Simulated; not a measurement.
Values are calculated unless marked as measured or tabulated.
Problem. Spin polarisation of the 5f7 shell in neutral americium. Start: [Rn] 5f(up 3.5, down 3.5) 7s2; electrons of 5f are moved from spin down to spin up, other shells keep equal spins. Code: a radial shooting solver on a logarithmic mesh with Libxc functionals. Model: scalar-relativistic Kohn-Sham, r2SCAN, spin-polarised, spherical densities, finite nucleus; meta-GGA in the generalised Kohn-Sham scheme; Fermi nuclear charge, rms radius of each element as measured or else 0.836 A^(1/3) + 0.57 fm. Estimate the energy gained and the exchange splitting at a moment of 5 Bohr magnetons.

Solution. At moment 5 the spin-polarisation energy is -4.419 eV and the 5f exchange splitting 3.538 eV, that is 0.708 eV per Bohr magneton; E = -I m^2/4 would give I = 0.707 eV.

Cost: of two timed runs behind this, the shorter needed 0.42 s of wall time and the longer 0.59 s, on one thread (processor not recorded).
